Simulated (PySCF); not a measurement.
PySCF input for disulfane cation (H₂S₂), SMILES SS (connectivity only; charge and spin as stated), charge +1, multiplicity 2, PBE/def2-TZVPD. The structure is a stationary point at PBE0-D3(BJ)/def2-TZVP. The multiplicity is an assumed one; other spin states were not compared.

```python
import numpy as np
from pyscf import gto, scf, dft, lo
from pyscf.data import radii
from pyscf.prop.polarizability import uks as pol

mol = gto.M(
    atom='''
    S     0.09495095   -0.98769697    0.00000000
    S    -0.09495095    0.98769697    0.00000000
    H    -1.24240342   -1.20775931    0.00000000
    H     1.24240342    1.20775931    0.00000000
    ''',
    basis='def2-TZVPD',
    charge=1,
    spin=1,
    max_memory=1600,
    verbose=4,
)
mf = dft.UKS(mol, xc='pbe').density_fit(auxbasis='def2-universal-jkfit')
mf.grids.level = 3
mf.conv_tol = 1e-10
mf.max_cycle = 100
mf.kernel()
fine, coarse = mf.grids, dft.Grids(mol).set(level=1).build(with_non0tab=True)
for _ in range(3):  # follow internal instabilities
    mf.grids = coarse
    mo, _, stable, _ = mf.stability(return_status=True, nroots=4)
    mf.grids = fine
    if stable:
        break
    mf.kernel(mf.make_rdm1(mo, mf.mo_occ))
mf.analyze()

# [left out here: the lines that compute and print the populations, bond orders and multipoles]
```

Output:

```
PySCF version 2.14.0

[INPUT] verbose = 4
[INPUT] num. atoms = 4
[INPUT] num. electrons = 33
[INPUT] charge = 1
[INPUT] spin (= nelec alpha-beta = 2S) = 1
[INPUT] symmetry False subgroup None
[INPUT] Mole.unit = angstrom
[INPUT] Symbol           X                Y                Z      unit          X                Y                Z       unit  Magmom
[INPUT]  1 S      0.094950950000  -0.987696970000   0.000000000000 AA    0.179431290767  -1.866476767363   0.000000000000 Bohr   0.0
[INPUT]  2 S     -0.094950950000   0.987696970000   0.000000000000 AA   -0.179431290767   1.866476767363   0.000000000000 Bohr   0.0
[INPUT]  3 H     -1.242403420000  -1.207759310000   0.000000000000 AA   -2.347802200023  -2.282334320294   0.000000000000 Bohr   0.0
[INPUT]  4 H      1.242403420000   1.207759310000   0.000000000000 AA    2.347802200023   2.282334320294   0.000000000000 Bohr   0.0

nuclear repulsion = 87.7461691350017
number of shells = 42
number of NR pGTOs = 166
number of NR cGTOs = 110
basis = def2-TZVPD
ecp = {}


******** <class 'pyscf.df.df_jk.DFUKS'> ********
method = DFUKS
initial guess = minao
damping factor = 0
level_shift factor = 0
DIIS = <class 'pyscf.scf.diis.CDIIS'>
diis_start_cycle = 1
diis_space = 8
diis_damp = 0
SCF conv_tol = 1e-10
SCF conv_tol_grad = None
SCF max_cycles = 100
direct_scf = False
number electrons alpha = 17  beta = 16
XC library pyscf.dft.libxc version 7.1.2
    S. Lehtola, C. Steigemann, M. J. T. Oliveira, and M. A. L. Marques,  SoftwareX 7, 1–5 (2018)
XC functionals = pbe
    J. P. Perdew, K. Burke, and M. Ernzerhof,  Phys. Rev. Lett. 77, 3865 (1996)
    J. P. Perdew, K. Burke, and M. Ernzerhof,  Phys. Rev. Lett. 78, 1396 (1997)
    J. P. Perdew, K. Burke, and M. Ernzerhof,  Phys. Rev. Lett. 77, 3865 (1996)
    J. P. Perdew, K. Burke, and M. Ernzerhof,  Phys. Rev. Lett. 78, 1396 (1997)
radial grids:
    Treutler-Ahlrichs [JCP 102, 346 (1995); DOI:10.1063/1.469408] (M4) radial grids

[...]
MO #98  energy= 2.32640228999465   | 2.32707875205167   occ= 0 | 0
MO #99  energy= 2.45435765072816   | 2.4552065023058    occ= 0 | 0
MO #100 energy= 2.66227158888534   | 2.6669567003002    occ= 0 | 0
MO #101 energy= 2.67310793593233   | 2.67697536129046   occ= 0 | 0
MO #102 energy= 2.86329972179512   | 2.87112622377134   occ= 0 | 0
MO #103 energy= 8.38761377104562   | 8.40572855968057   occ= 0 | 0
MO #104 energy= 8.50912767452269   | 8.5281470239843    occ= 0 | 0
MO #105 energy= 8.54093825746181   | 8.54482674409798   occ= 0 | 0
MO #106 energy= 8.60708199961361   | 8.61125364462041   occ= 0 | 0
MO #107 energy= 8.67797604610276   | 8.68182301259095   occ= 0 | 0
MO #108 energy= 8.85193332735133   | 8.85709960912691   occ= 0 | 0
MO #109 energy= 18.6877796485559   | 18.693764631635    occ= 0 | 0
MO #110 energy= 18.7377828896732   | 18.7441352785627   occ= 0 | 0

To work with the spin densities directly, `use mulliken_meta_spin()` only printing them here.

 ** Mulliken spin pop alpha/beta on meta-lowdin orthogonal AOs **
 ** Mulliken Spin Density (per AO)  **
spin_pop of  0 S 1s       -0.00000
spin_pop of  0 S 2s        0.00000
spin_pop of  0 S 3s        0.00788
spin_pop of  0 S 4s       -0.00002
spin_pop of  0 S 5s        0.00001
spin_pop of  0 S 6s       -0.00000
spin_pop of  0 S 2px      -0.00000
spin_pop of  0 S 2py      -0.00000
spin_pop of  0 S 2pz       0.00006
spin_pop of  0 S 3px       0.00255
spin_pop of  0 S 3py      -0.00013
spin_pop of  0 S 3pz       0.49893
spin_pop of  0 S 4px       0.00013
spin_pop of  0 S 4py       0.00008
spin_pop of  0 S 4pz       0.00117
spin_pop of  0 S 5px      -0.00001
spin_pop of  0 S 5py       0.00001
spin_pop of  0 S 5pz      -0.00002
spin_pop of  0 S 6px       0.00000
spin_pop of  0 S 6py       0.00000
spin_pop of  0 S 6pz      -0.00001
spin_pop of  0 S 7px       0.00000
spin_pop of  0 S 7py       0.00001
spin_pop of  0 S 7pz       0.00001
spin_pop of  0 S 3dxy     -0.00018
spin_pop of  0 S 3dyz     -0.00172
spin_pop of  0 S 3dz^2     0.00057
spin_pop of  0 S 3dxz      0.00101
spin_pop of  0 S 3dx2-y2   -0.00013
spin_pop of  0 S 4dxy      0.00003
spin_pop of  0 S 4dyz      0.00023
spin_pop of  0 S 4dz^2     0.00002
spin_pop of  0 S 4dxz      0.00013
spin_pop of  0 S 4dx2-y2   -0.00003
spin_pop of  0 S 5dxy     -0.00000
spin_pop of  0 S 5dyz     -0.00002
spin_pop of  0 S 5dz^2    -0.00000
spin_pop of  0 S 5dxz      0.00001
spin_pop of  0 S 5dx2-y2   -0.00000
spin_pop of  0 S 4f-3      0.00000
spin_pop of  0 S 4f-2      0.00000
spin_pop of  0 S 4f-1     -0.00015
spin_pop of  0 S 4f+0     -0.00031
spin_pop of  0 S 4f+1     -0.00021
spin_pop of  0 S 4f+2     -0.00005
spin_pop of  0 S 4f+3     -0.00000
spin_pop of  1 S 1s       -0.00000
spin_pop of  1 S 2s        0.00000
spin_pop of  1 S 3s        0.00788
spin_pop of  1 S 4s       -0.00002
spin_pop of  1 S 5s        0.00001
spin_pop of  1 S 6s       -0.00000
spin_pop of  1 S 2px      -0.00000
spin_pop of  1 S 2py      -0.00000
spin_pop of  1 S 2pz       0.00006
spin_pop of  1 S 3px       0.00255
spin_pop of  1 S 3py      -0.00013
spin_pop of  1 S 3pz       0.49893
spin_pop of  1 S 4px       0.00013
spin_pop of  1 S 4py       0.00008
spin_pop of  1 S 4pz       0.00117
spin_pop of  1 S 5px      -0.00001
spin_pop of  1 S 5py       0.00001
spin_pop of  1 S 5pz      -0.00002
spin_pop of  1 S 6px       0.00000
spin_pop of  1 S 6py       0.00000
spin_pop of  1 S 6pz      -0.00001
spin_pop of  1 S 7px       0.00000
spin_pop of  1 S 7py       0.00001
spin_pop of  1 S 7pz       0.00001
spin_pop of  1 S 3dxy     -0.00018
spin_pop of  1 S 3dyz     -0.00172
spin_pop of  1 S 3dz^2     0.00057
spin_pop of  1 S 3dxz      0.00101
spin_pop of  1 S 3dx2-y2   -0.00013
spin_pop of  1 S 4dxy      0.00003
spin_pop of  1 S 4dyz      0.00023
spin_pop of  1 S 4dz^2     0.00002
spin_pop of  1 S 4dxz      0.00013
spin_pop of  1 S 4dx2-y2   -0.00003
spin_pop of  1 S 5dxy     -0.00000
spin_pop of  1 S 5dyz     -0.00002
spin_pop of  1 S 5dz^2    -0.00000
spin_pop of  1 S 5dxz      0.00001
spin_pop of  1 S 5dx2-y2   -0.00000
spin_pop of  1 S 4f-3      0.00000
spin_pop of  1 S 4f-2      0.00000
spin_pop of  1 S 4f-1     -0.00015
spin_pop of  1 S 4f+0     -0.00031
spin_pop of  1 S 4f+1     -0.00021
spin_pop of  1 S 4f+2     -0.00005
spin_pop of  1 S 4f+3     -0.00000
spin_pop of  2 H 1s       -0.01030
spin_pop of  2 H 2s       -0.00009
spin_pop of  2 H 3s        0.00004
spin_pop of  2 H 2px      -0.00004
spin_pop of  2 H 2py      -0.00003
spin_pop of  2 H 2pz       0.00044
spin_pop of  2 H 3px      -0.00004
spin_pop of  2 H 3py       0.00003
spin_pop of  2 H 3pz       0.00014
spin_pop of  3 H 1s       -0.01030
spin_pop of  3 H 2s       -0.00009
spin_pop of  3 H 3s        0.00004
spin_pop of  3 H 2px      -0.00004
spin_pop of  3 H 2py      -0.00003
spin_pop of  3 H 2pz       0.00044
spin_pop of  3 H 3px      -0.00004
spin_pop of  3 H 3py       0.00003
spin_pop of  3 H 3pz       0.00014
 ** Mulliken Spin Density (per atom)  **
spin density of  0 S =      0.50985
spin density of  1 S =      0.50985
spin density of  2 H =     -0.00985
spin density of  3 H =     -0.00985
 ** Mulliken pop alpha/beta on meta-lowdin orthogonal AOs **
 ** Mulliken pop       alpha | beta **
pop of  0 S 1s        0.99999 | 0.99999
pop of  0 S 2s        0.99981 | 0.99981
pop of  0 S 3s        0.88535 | 0.87747
pop of  0 S 4s        0.00225 | 0.00227
pop of  0 S 5s        0.00024 | 0.00024
pop of  0 S 6s        0.00006 | 0.00006
pop of  0 S 2px       0.99992 | 0.99992
pop of  0 S 2py       0.99990 | 0.99990
pop of  0 S 2pz       0.99995 | 0.99989
pop of  0 S 3px       0.65498 | 0.65242
pop of  0 S 3py       0.51776 | 0.51789
pop of  0 S 3pz       0.98758 | 0.48865
pop of  0 S 4px       0.00653 | 0.00640
pop of  0 S 4py       0.00538 | 0.00530
pop of  0 S 4pz       0.00325 | 0.00208
pop of  0 S 5px       0.00031 | 0.00032
pop of  0 S 5py       0.00038 | 0.00037
pop of  0 S 5pz       0.00017 | 0.00019
pop of  0 S 6px       0.00004 | 0.00004
pop of  0 S 6py       0.00038 | 0.00038
pop of  0 S 6pz       0.00005 | 0.00006
pop of  0 S 7px       0.00005 | 0.00005
pop of  0 S 7py       0.00024 | 0.00024
pop of  0 S 7pz       0.00001 | 0.00000
pop of  0 S 3dxy      0.00326 | 0.00345
pop of  0 S 3dyz      0.00554 | 0.00726
pop of  0 S 3dz^2     0.00543 | 0.00486
pop of  0 S 3dxz      0.00163 | 0.00063
pop of  0 S 3dx2-y2    0.00925 | 0.00938
pop of  0 S 4dxy      0.00084 | 0.00081
pop of  0 S 4dyz      0.00025 | 0.00002
pop of  0 S 4dz^2     0.00021 | 0.00019
pop of  0 S 4dxz      0.00015 | 0.00002
pop of  0 S 4dx2-y2    0.00025 | 0.00028
pop of  0 S 5dxy      0.00055 | 0.00055
pop of  0 S 5dyz      0.00020 | 0.00022
pop of  0 S 5dz^2     0.00009 | 0.00009
pop of  0 S 5dxz      0.00002 | 0.00000
pop of  0 S 5dx2-y2    0.00003 | 0.00003
pop of  0 S 4f-3      0.00037 | 0.00037
pop of  0 S 4f-2      0.00000 | 0.00000
pop of  0 S 4f-1      0.00026 | 0.00041
pop of  0 S 4f+0      0.00019 | 0.00050
pop of  0 S 4f+1      0.00022 | 0.00043
pop of  0 S 4f+2      0.00012 | 0.00017
pop of  0 S 4f+3      0.00011 | 0.00011
pop of  1 S 1s        0.99999 | 0.99999
pop of  1 S 2s        0.99981 | 0.99981
pop of  1 S 3s        0.88535 | 0.87747
pop of  1 S 4s        0.00225 | 0.00227
pop of  1 S 5s        0.00024 | 0.00024
pop of  1 S 6s        0.00006 | 0.00006
pop of  1 S 2px       0.99992 | 0.99992
pop of  1 S 2py       0.99990 | 0.99990
pop of  1 S 2pz       0.99995 | 0.99989
pop of  1 S 3px       0.65498 | 0.65242
pop of  1 S 3py       0.51776 | 0.51789
pop of  1 S 3pz       0.98758 | 0.48865
pop of  1 S 4px       0.00653 | 0.00640
pop of  1 S 4py       0.00538 | 0.00530
pop of  1 S 4pz       0.00325 | 0.00208
pop of  1 S 5px       0.00031 | 0.00032
pop of  1 S 5py       0.00038 | 0.00037
pop of  1 S 5pz       0.00017 | 0.00019
pop of  1 S 6px       0.00004 | 0.00004
pop of  1 S 6py       0.00038 | 0.00038
pop of  1 S 6pz       0.00005 | 0.00006
pop of  1 S 7px       0.00005 | 0.00005
pop of  1 S 7py       0.00024 | 0.00024
pop of  1 S 7pz       0.00001 | 0.00000
pop of  1 S 3dxy      0.00326 | 0.00345
pop of  1 S 3dyz      0.00554 | 0.00726
pop of  1 S 3dz^2     0.00543 | 0.00486
pop of  1 S 3dxz      0.00163 | 0.00063
pop of  1 S 3dx2-y2    0.00925 | 0.00938
pop of  1 S 4dxy      0.00084 | 0.00081
pop of  1 S 4dyz      0.00025 | 0.00002
pop of  1 S 4dz^2     0.00021 | 0.00019
pop of  1 S 4dxz      0.00015 | 0.00002
pop of  1 S 4dx2-y2    0.00025 | 0.00028
pop of  1 S 5dxy      0.00055 | 0.00055
pop of  1 S 5dyz      0.00020 | 0.00022
pop of  1 S 5dz^2     0.00009 | 0.00009
pop of  1 S 5dxz      0.00002 | 0.00000
pop of  1 S 5dx2-y2    0.00003 | 0.00003
pop of  1 S 4f-3      0.00037 | 0.00037
pop of  1 S 4f-2      0.00000 | 0.00000
pop of  1 S 4f-1      0.00026 | 0.00041
pop of  1 S 4f+0      0.00019 | 0.00050
pop of  1 S 4f+1      0.00022 | 0.00043
pop of  1 S 4f+2      0.00012 | 0.00017
pop of  1 S 4f+3      0.00011 | 0.00011
pop of  2 H 1s        0.39406 | 0.40436
pop of  2 H 2s        0.00637 | 0.00647
pop of  2 H 3s        0.00109 | 0.00105
pop of  2 H 2px       0.00200 | 0.00204
pop of  2 H 2py       0.00062 | 0.00065
pop of  2 H 2pz       0.00049 | 0.00005
pop of  2 H 3px       0.00045 | 0.00049
pop of  2 H 3py       0.00094 | 0.00091
pop of  2 H 3pz       0.00039 | 0.00025
pop of  3 H 1s        0.39406 | 0.40436
pop of  3 H 2s        0.00637 | 0.00647
pop of  3 H 3s        0.00109 | 0.00105
pop of  3 H 2px       0.00200 | 0.00204
pop of  3 H 2py       0.00062 | 0.00065
pop of  3 H 2pz       0.00049 | 0.00005
pop of  3 H 3px       0.00045 | 0.00049
pop of  3 H 3py       0.00094 | 0.00091
pop of  3 H 3pz       0.00039 | 0.00025
In total            17.00000 | 16.00000
 [note: PySCF takes these on meta-Lowdin orbitals]
 ** Mulliken atomic charges   ( Nelec_alpha | Nelec_beta ) **
charge of  0S =      0.32268  (     8.09358      7.58373 )
charge of  1S =      0.32268  (     8.09358      7.58373 )
charge of  2H =      0.17732  (     0.40642      0.41627 )
charge of  3H =      0.17732  (     0.40642      0.41627 )

WARN: System has nonzero charge 1; the dipole moment is origin-dependent.
Location of origin: [0. 0. 0.]

Dipole moment(X, Y, Z, Debye): -0.00000,  0.00000,  0.00000
Mulliken charges [0.1778 0.1778 0.3222 0.3222] spin [ 0.5163  0.5163 -0.0163 -0.0163]
lowdin charges [ 0.5872  0.5872 -0.0872 -0.0872] spin [0.4877 0.4877 0.0123 0.0123]
meta_lowdin charges [0.3227 0.3227 0.1773 0.1773] spin [ 0.5099  0.5099 -0.0099 -0.0099]
bond order S1-S2: Mayer 1.538, Wiberg (Lowdin) 2.556
bond order S1-H3: Mayer 0.826, Wiberg (Lowdin) 1.252
bond order S2-H3: Mayer 0.015, Wiberg (Lowdin) 0.248
bond order S1-H4: Mayer 0.015, Wiberg (Lowdin) 0.248
bond order S2-H4: Mayer 0.826, Wiberg (Lowdin) 1.252
dipole / D [-0.  0.  0.] traceless quadrupole (Buckingham) / D A [[ 0.6149  4.7356 -0.    ]
 [ 4.7356  6.5398 -0.    ]
 [-0.     -0.     -7.1548]]
ESP charges [0.2375 0.2375 0.2625 0.2625]
Isotropic polarizability 35.7862994004
Polarizability anisotropy 22.4511934593
 [note: in bohr^3, from the diagonal elements only; the xy element, 1.91 bohr^3 in this frame, is left out, so the rotation-invariant anisotropy is slightly larger]
```

The run converged.
